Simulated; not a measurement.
Relaxation of Mn diphenylporphyrin (C₃₂H₂₀MnN₄) with UKS r2SCAN-D4/def2-SVP.

```sh
$ dft run in.yaml --threads 2 --pin off --events-out ev --progress --plain --max-ram 20480MiB --backend cuda --devices 0, --max-vram 18GiB
```

```yaml
crystal:
  periodic: [false, false, false]
  atoms:
    - {symbol: C, position_ang: [6.735200, -3.892600, -0.004100]}
    - {symbol: C, position_ang: [6.104000, -3.519900, -1.199700]}
    - {symbol: C, position_ang: [4.914000, -2.831200, -1.210500]}
    - {symbol: C, position_ang: [4.300700, -2.477100, -0.003100]}
    - {symbol: C, position_ang: [4.913600, -2.847600, 1.217900]}
    - {symbol: C, position_ang: [6.127000, -3.533100, 1.205100]}
    - {symbol: C, position_ang: [3.025000, -1.755600, 0.008400]}
    - {symbol: C, position_ang: [3.109600, -0.345600, 0.004100]}
    - {symbol: C, position_ang: [4.266100, 0.430100, 0.020600]}
    - {symbol: C, position_ang: [3.898600, 1.753400, -0.015000]}
    - {symbol: C, position_ang: [2.526200, 1.856300, 0.010800]}
    - {symbol: N, position_ang: [2.014000, 0.539400, 0.002800]}
    - {symbol: C, position_ang: [1.744700, 3.032400, -0.011300]}
    - {symbol: C, position_ang: [0.344700, 3.110100, 0.018000]}
    - {symbol: C, position_ang: [-0.429900, 4.265400, -0.005600]}
    - {symbol: C, position_ang: [-1.761000, 3.912600, 0.013200]}
    - {symbol: C, position_ang: [-1.873700, 2.529000, 0.010400]}
    - {symbol: N, position_ang: [-0.551500, 2.008300, 0.012200]}
    - {symbol: C, position_ang: [-3.022800, 1.756600, 0.023800]}
    - {symbol: C, position_ang: [-4.303500, 2.484100, -0.007700]}
    - {symbol: C, position_ang: [-4.910700, 2.837100, 1.211600]}
    - {symbol: C, position_ang: [-6.129400, 3.544500, 1.200500]}
    - {symbol: C, position_ang: [-6.748600, 3.863100, 0.012000]}
    - {symbol: C, position_ang: [-6.127300, 3.553500, -1.211300]}
    - {symbol: C, position_ang: [-4.924400, 2.844300, -1.214100]}
    - {symbol: C, position_ang: [-3.120200, 0.340000, 0.017700]}
    - {symbol: C, position_ang: [-4.272600, -0.418100, -0.002800]}
    - {symbol: C, position_ang: [-3.921800, -1.761800, -0.001000]}
    - {symbol: C, position_ang: [-2.525300, -1.856300, -0.009100]}
    - {symbol: N, position_ang: [-2.004800, -0.526000, -0.008400]}
    - {symbol: C, position_ang: [-1.732300, -3.030400, 0.001500]}
    - {symbol: C, position_ang: [-0.357200, -3.109900, 0.000500]}
    - {symbol: C, position_ang: [0.417900, -4.283200, -0.006800]}
    - {symbol: C, position_ang: [1.762500, -3.930700, -0.002600]}
    - {symbol: C, position_ang: [1.859000, -2.508700, 0.006500]}
    - {symbol: N, position_ang: [0.561900, -2.003600, -0.004600]}
    - {symbol: H, position_ang: [7.689500, -4.438800, 0.009700]}
    - {symbol: H, position_ang: [6.588500, -3.804900, -2.167600]}
    - {symbol: H, position_ang: [4.464400, -2.573600, -2.165600]}
    - {symbol: H, position_ang: [4.471500, -2.565700, 2.156400]}
    - {symbol: H, position_ang: [6.589900, -3.810200, 2.146300]}
    - {symbol: H, position_ang: [5.303800, 0.069400, -0.006700]}
    - {symbol: H, position_ang: [4.604400, 2.595000, -0.013500]}
    - {symbol: H, position_ang: [2.282500, 3.961200, 0.006900]}
    - {symbol: H, position_ang: [-0.028600, 5.281200, 0.005500]}
    - {symbol: H, position_ang: [-2.603500, 4.632200, -0.000500]}
    - {symbol: H, position_ang: [-4.450300, 2.563000, 2.147900]}
    - {symbol: H, position_ang: [-6.595900, 3.804900, 2.151500]}
    - {symbol: H, position_ang: [-7.686400, 4.435000, -0.009000]}
    - {symbol: H, position_ang: [-6.580200, 3.806600, -2.137000]}
    - {symbol: H, position_ang: [-4.468800, 2.577400, -2.164800]}
    - {symbol: H, position_ang: [-5.301400, -0.061200, -0.003200]}
    - {symbol: H, position_ang: [-4.607200, -2.592800, 0.006500]}
    - {symbol: H, position_ang: [-2.289600, -3.975700, -0.008100]}
    - {symbol: H, position_ang: [0.039900, -5.310500, 0.007500]}
    - {symbol: H, position_ang: [2.596700, -4.614000, 0.009500]}
    - {symbol: Mn, position_ang: [0.006700, 0.002200, -0.010000]}
basis:
  gaussian: {orbitals: def2-SVP, fitting: {mean_field: def2-universal-jkfit}}
magnetization: {spin_polarized: true, initial_magnetization: 3}
hamiltonian: {xc: r2scan, dispersion: d4}
scf: {lower_state_search: "off"}
output: {orbitals: {seedname: orbitals}}
relax: {f_tol: 0.03, max_steps: 70}
```

It took 89 s on 2 threads of AMD EPYC 7R13 on a shared host and a share (18 GiB) of an NVIDIA H100 80GB HBM3.

Positions (Å) and forces (eV/Å) at steps 1, 2, 3, 4 of 7:

```xyz
57
step=1 energy=-70738.3008 eV
C     6.735   -3.893   -0.004   -0.196    0.221    0.162
C     6.104   -3.520   -1.200    1.638   -1.006   -0.781
C     4.914   -2.831   -1.210   -0.415    0.262    0.169
C     4.301   -2.477   -0.003    0.563   -0.546    0.635
C     4.914   -2.848    1.218    0.259    0.110   -1.098
C     6.127   -3.533    1.205    0.059   -0.206   -0.228
C     3.025   -1.756    0.008   -0.142    0.620   -0.067
C     3.110   -0.346    0.004   -2.076    0.312    0.139
C     4.266    0.430    0.021    1.829    0.225   -0.326
C     3.899    1.753   -0.015    2.538    0.932    0.278
C     2.526    1.856    0.011   -2.526   -1.277   -0.297
N     2.014    0.539    0.003   -1.160   -0.151    0.055
C     1.745    3.032   -0.011   -0.587   -0.910    0.264
C     0.345    3.110    0.018   -0.050   -2.699   -0.288
C    -0.430    4.265   -0.006   -0.966    1.805    0.224
C    -1.761    3.913    0.013   -0.478    2.819   -0.182
C    -1.874    2.529    0.010    2.112   -2.171    0.117
N    -0.551    2.008    0.012    0.708   -1.027    0.040
C    -3.023    1.757    0.024   -0.385   -0.575   -0.336
C    -4.303    2.484   -0.008   -0.538    0.351    0.508
C    -4.911    2.837    1.212   -0.694    0.418   -0.840
C    -6.129    3.545    1.200    0.539   -0.600    0.764
C    -6.749    3.863    0.012   -0.205    0.681   -1.111
C    -6.127    3.554   -1.211    0.419   -0.637    1.343
C    -4.924    2.844   -1.214   -0.121    0.166    0.105
C    -3.120    0.340    0.018    2.841    0.409   -0.198
C    -4.273   -0.418   -0.003   -1.770   -1.302    0.115
C    -3.922   -1.762   -0.001   -0.729    0.305   -0.062
C    -2.525   -1.856   -0.009    1.754    1.625    0.081
N    -2.005   -0.526   -0.008    0.409   -0.569    0.135
C    -1.732   -3.030    0.002   -0.911    0.373   -0.085
C    -0.357   -3.110    0.001    1.472    2.156   -0.072
C     0.418   -4.283   -0.007    1.596   -1.133    0.084
C     1.762   -3.931   -0.003   -0.955   -0.766    0.050
C     1.859   -2.509    0.006   -1.439    0.267   -0.100
N     0.562   -2.004   -0.005   -1.480    0.993    0.069
H     7.689   -4.439    0.010   -0.208    0.101   -0.145
H     6.588   -3.805   -2.168   -0.375    0.230    0.629
H     4.464   -2.574   -2.166   -0.252    0.160   -0.132
H     4.471   -2.566    2.156   -0.420    0.172    0.536
H     6.590   -3.810    2.146    0.174   -0.069    0.303
H     5.304    0.069   -0.007   -0.361   -0.057    0.081
H     4.604    2.595   -0.013   -0.248   -0.115   -0.027
H     2.283    3.961    0.007    0.338    0.639   -0.053
H    -0.029    5.281    0.005   -0.044   -0.044   -0.044
H    -2.603    4.632   -0.001    0.379   -0.483    0.043
H    -4.450    2.563    2.148    0.293   -0.125    0.434
H    -6.596    3.805    2.151   -0.067    0.064    0.106
H    -7.686    4.435   -0.009    0.066   -0.161    0.134
H    -6.580    3.807   -2.137   -0.583    0.372   -1.037
H    -4.469    2.577   -2.165    0.218   -0.092   -0.156
H    -5.301   -0.061   -0.003    0.055    0.227    0.018
H    -4.607   -2.593    0.006   -0.260   -0.416   -0.022
H    -2.290   -3.976   -0.008    0.133    0.085    0.023
H     0.040   -5.311    0.007   -0.074    0.191   -0.034
H     2.597   -4.614    0.009    0.365   -0.221   -0.017
Mn    0.007    0.002   -0.010   -0.043    0.063    0.094
57
step=2 energy=-70739.2411 eV
C     6.731   -3.882   -0.005   -0.225    0.024    0.106
C     6.110   -3.525   -1.207    0.577   -0.285   -0.257
C     4.905   -2.831   -1.210   -0.129    0.060    0.035
C     4.283   -2.481   -0.002    0.307   -0.101    0.196
C     4.909   -2.832    1.210   -0.060   -0.178   -0.296
C     6.113   -3.541    1.204    0.123    0.102   -0.034
C     2.997   -1.741    0.005    0.100    0.139   -0.024
C     3.064   -0.337    0.004   -0.904    0.022   -0.119
C     4.254    0.425   -0.015    0.570    0.284    0.219
C     3.889    1.752    0.015    0.923    0.230   -0.231
C     2.483    1.814   -0.009   -1.052   -0.599    0.256
N     1.957    0.518    0.007    0.048    0.098   -0.079
C     1.715    2.984   -0.009   -0.061   -0.055   -0.019
C     0.329    3.052   -0.006    0.093   -1.198    0.200
C    -0.429    4.252    0.011   -0.421    0.656   -0.166
C    -1.752    3.906   -0.013   -0.048    1.094    0.128
C    -1.832    2.491   -0.002    0.877   -1.169   -0.029
N    -0.533    1.946    0.010    0.045    0.105   -0.119
C    -2.999    1.742   -0.005   -0.357   -0.026   -0.028
C    -4.289    2.484   -0.007   -0.185    0.083    0.129
C    -4.906    2.826    1.208   -0.281    0.141   -0.243
C    -6.127    3.519    1.210    0.403    0.059    0.263
C    -6.721    3.899    0.011   -0.369   -0.328   -0.525
C    -6.134    3.522   -1.209    0.295    0.219    0.493
C    -4.914    2.841   -1.213   -0.095   -0.038   -0.020
C    -3.070    0.335   -0.001    1.267    0.280    0.237
C    -4.256   -0.421    0.017   -0.708   -0.669   -0.182
C    -3.899   -1.755   -0.010   -0.400    0.164    0.114
C    -2.486   -1.813   -0.002    0.983    0.681    0.003
N    -1.956   -0.513    0.015   -0.326   -0.334   -0.157
C    -1.712   -2.981   -0.007   -0.497   -0.076    0.010
C    -0.336   -3.052    0.000    0.493    1.134    0.098
C     0.428   -4.255    0.006    0.571   -0.552   -0.030
C     1.754   -3.908    0.010   -0.378   -0.300   -0.028
C     1.819   -2.476    0.007   -0.285    0.312    0.085
N     0.535   -1.940    0.015   -0.571   -0.111   -0.099
H     7.676   -4.434    0.002   -0.031    0.034   -0.065
H     6.589   -3.795   -2.161   -0.136    0.076    0.177
H     4.442   -2.559   -2.161   -0.106    0.046   -0.021
H     4.431   -2.578    2.156   -0.079    0.100    0.108
H     6.584   -3.809    2.153    0.021   -0.042    0.064
H     5.277    0.042   -0.019   -0.177   -0.119    0.007
H     4.573    2.605    0.027   -0.181    0.007   -0.030
H     2.258    3.927   -0.014    0.071    0.138    0.005
H    -0.015    5.262    0.019    0.060   -0.070   -0.018
H    -2.598    4.601   -0.017    0.052   -0.241    0.002
H    -4.427    2.559    2.150    0.067   -0.085    0.110
H    -6.587    3.789    2.164   -0.038   -0.007    0.009
H    -7.685    4.423    0.001    0.126    0.038    0.076
H    -6.593    3.801   -2.152   -0.186    0.060   -0.237
H    -4.441    2.581   -2.163    0.053   -0.067   -0.020
H    -5.277   -0.041    0.027    0.095    0.183   -0.020
H    -4.574   -2.608   -0.020    0.035   -0.131    0.013
H    -2.262   -3.928   -0.011    0.056    0.027   -0.015
H     0.031   -5.272    0.002   -0.132    0.123    0.001
H     2.605   -4.585    0.011    0.117    0.053    0.003
Mn    0.000    0.003    0.016   -0.010    0.007   -0.035
57
step=3 energy=-70739.3803 eV
C     6.723   -3.885    0.001   -0.012    0.116    0.040
C     6.117   -3.530   -1.208   -0.117    0.024    0.081
C     4.903   -2.834   -1.208    0.036   -0.013   -0.053
C     4.282   -2.481    0.001   -0.036   -0.022   -0.035
C     4.897   -2.843    1.208    0.051    0.129    0.137
C     6.116   -3.528    1.209   -0.074   -0.128    0.033
C     2.988   -1.732    0.000    0.110   -0.113    0.000
C     3.037   -0.332   -0.002    0.013   -0.113    0.147
C     4.248    0.427    0.019   -0.126    0.299   -0.232
C     3.884    1.756   -0.018    0.006   -0.258    0.270
C     2.455    1.788    0.012    0.002   -0.051   -0.311
N     1.930    0.506   -0.006    0.373    0.129    0.109
C     1.699    2.956    0.015    0.166    0.312   -0.023
C     0.322    3.011    0.012    0.078   -0.017   -0.256
C    -0.428    4.241   -0.012   -0.131   -0.057    0.176
C    -1.748    3.898    0.009    0.208    0.046   -0.122
C    -1.808    2.459    0.000   -0.037   -0.201    0.042
N    -0.524    1.910   -0.008   -0.215    0.391    0.145
C    -2.990    1.732    0.001   -0.222    0.150    0.027
C    -4.287    2.479    0.005    0.066   -0.028   -0.048
C    -4.903    2.832    1.214    0.017    0.005    0.104
C    -6.112    3.534    1.219   -0.176   -0.189   -0.067
C    -6.739    3.862    0.010    0.290    0.377   -0.056
C    -6.110    3.549   -1.203   -0.254   -0.257    0.034
C    -4.906    2.838   -1.204    0.066    0.063   -0.055
C    -3.041    0.333    0.005    0.069    0.092   -0.311
C    -4.249   -0.426   -0.020   -0.012   -0.247    0.230
C    -3.885   -1.754    0.007   -0.149    0.126   -0.151
C    -2.460   -1.787   -0.002    0.169   -0.029    0.025
N    -1.934   -0.507   -0.013   -0.346   -0.023    0.160
C    -1.703   -2.955   -0.001   -0.118   -0.266    0.012
C    -0.325   -3.013    0.002   -0.085    0.155   -0.108
C     0.431   -4.238   -0.001   -0.026   -0.118    0.026
C     1.747   -3.894    0.001   -0.012   -0.013    0.008
C     1.800   -2.454    0.002    0.272    0.121   -0.083
N     0.521   -1.909   -0.009    0.056   -0.348    0.102
H     7.673   -4.426    0.003    0.027   -0.028   -0.007
H     6.589   -3.800   -2.155    0.025   -0.018   -0.082
H     4.426   -2.560   -2.155    0.010    0.010    0.031
H     4.422   -2.559    2.156    0.025   -0.050   -0.081
H     6.582   -3.804    2.161   -0.005    0.033   -0.045
H     5.257    0.020    0.037   -0.033   -0.111   -0.038
H     4.542    2.624   -0.038   -0.096    0.050    0.048
H     2.243    3.906    0.003   -0.047   -0.085    0.031
H     0.001    5.243   -0.027    0.084   -0.051    0.033
H    -2.604    4.568    0.017   -0.113   -0.058   -0.021
H    -4.429    2.545    2.160    0.003    0.049   -0.052
H    -6.585    3.792    2.172    0.012    0.021   -0.029
H    -7.676    4.430    0.008    0.000   -0.109    0.026
H    -6.588    3.813   -2.155    0.075    0.012    0.107
H    -4.431    2.558   -2.150    0.006    0.038    0.038
H    -5.261   -0.021   -0.031    0.075    0.103    0.020
H    -4.543   -2.626    0.014    0.122    0.010   -0.013
H    -2.248   -3.902   -0.001    0.011    0.001    0.014
H     0.008   -5.242   -0.004   -0.105    0.052    0.009
H     2.611   -4.559    0.002    0.006    0.111   -0.001
Mn   -0.003    0.001   -0.011    0.015   -0.021    0.016
57
step=4 energy=-70739.3916 eV
C     6.726   -3.878    0.000    0.000    0.066   -0.007
C     6.123   -3.517   -1.209   -0.037   -0.005    0.051
C     4.911   -2.821   -1.210   -0.006    0.027    0.018
C     4.283   -2.478    0.000    0.016   -0.068   -0.030
C     4.896   -2.847    1.209    0.014    0.082    0.026
C     6.114   -3.533    1.209   -0.026   -0.085    0.015
C     2.991   -1.731    0.001   -0.159    0.064   -0.002
C     3.049   -0.323   -0.003    0.237   -0.415    0.072
C     4.263    0.439    0.008   -0.122   -0.001   -0.164
C     3.896    1.763   -0.016   -0.030   -0.047    0.180
C     2.465    1.790    0.003    0.187    0.612   -0.177
N     1.955    0.519   -0.006   -0.423   -0.357    0.071
C     1.706    2.962    0.006   -0.042    0.053   -0.021
C     0.321    3.004    0.005    0.431    0.470   -0.157
C    -0.428    4.238   -0.007   -0.021    0.005    0.122
C    -1.747    3.901    0.008    0.083   -0.141   -0.085
C    -1.807    2.454    0.000   -0.342   -0.007    0.026
N    -0.526    1.920   -0.008   -0.130   -0.326    0.096
C    -2.997    1.727    0.001    0.139   -0.058   -0.005
C    -4.280    2.488    0.002   -0.092   -0.055    0.004
C    -4.900    2.842    1.212    0.036   -0.018    0.000
C    -6.113    3.536    1.213   -0.094   -0.122   -0.029
C    -6.731    3.871    0.005    0.167    0.208   -0.003
C    -6.104    3.554   -1.205   -0.133   -0.171   -0.011
C    -4.894    2.854   -1.208    0.042    0.048    0.033
C    -3.054    0.318    0.002   -0.125    0.333   -0.164
C    -4.266   -0.445   -0.007    0.022    0.071    0.142
C    -3.901   -1.768    0.007    0.010   -0.113   -0.071
C    -2.470   -1.800   -0.003   -0.172   -0.527    0.011
N    -1.957   -0.529   -0.012    0.322    0.458    0.094
C    -1.713   -2.975   -0.002   -0.063    0.018    0.009
C    -0.331   -3.013    0.002   -0.386   -0.352   -0.075
C     0.415   -4.246    0.004    0.148    0.004    0.018
C     1.735   -3.903    0.007   -0.027    0.015    0.026
C     1.798   -2.457    0.003    0.333   -0.052   -0.046
N     0.513   -1.924   -0.007    0.256    0.353    0.065
H     7.676   -4.419    0.000    0.024   -0.022   -0.001
H     6.598   -3.781   -2.158    0.012   -0.002   -0.027
H     4.444   -2.533   -2.158   -0.019   -0.005    0.040
H     4.418   -2.578    2.157   -0.016   -0.007   -0.042
H     6.581   -3.809    2.160   -0.006    0.011   -0.027
H     5.270    0.023    0.010   -0.030   -0.062    0.000
H     4.541    2.642   -0.024   -0.062   -0.008    0.015
H     2.246    3.917   -0.001   -0.092   -0.152    0.020
H     0.017    5.235   -0.012    0.010   -0.067    0.013
H    -2.613    4.561    0.013   -0.024   -0.045   -0.009
H    -4.424    2.564    2.158    0.013   -0.002   -0.019
H    -6.589    3.793    2.164    0.004    0.023    0.002
H    -7.680    4.415    0.005   -0.034   -0.024    0.002
H    -6.578    3.820   -2.155    0.025    0.033    0.021
H    -4.412    2.592   -2.155    0.013   -0.021    0.012
H    -5.276   -0.037   -0.001    0.054    0.092   -0.006
H    -4.553   -2.645    0.020    0.116    0.052   -0.018
H    -2.244   -3.934   -0.003    0.044    0.180    0.011
H    -0.032   -5.244    0.007    0.039    0.133    0.004
H     2.600   -4.567    0.019    0.015    0.084   -0.020
Mn    0.001    0.004   -0.009   -0.101   -0.160   -0.002
```

Single mean-field runs in def2-SVP are fitted with def2-universal-jkfit. The charge 0 quartet is spin-contaminated (final ⟨S²⟩ up to 4.23, 3.75 for a pure state). At r2SCAN-D4/def2-SVP a sextet of charge 0 lies 0.07 eV below the quartet, each at its own geometry.
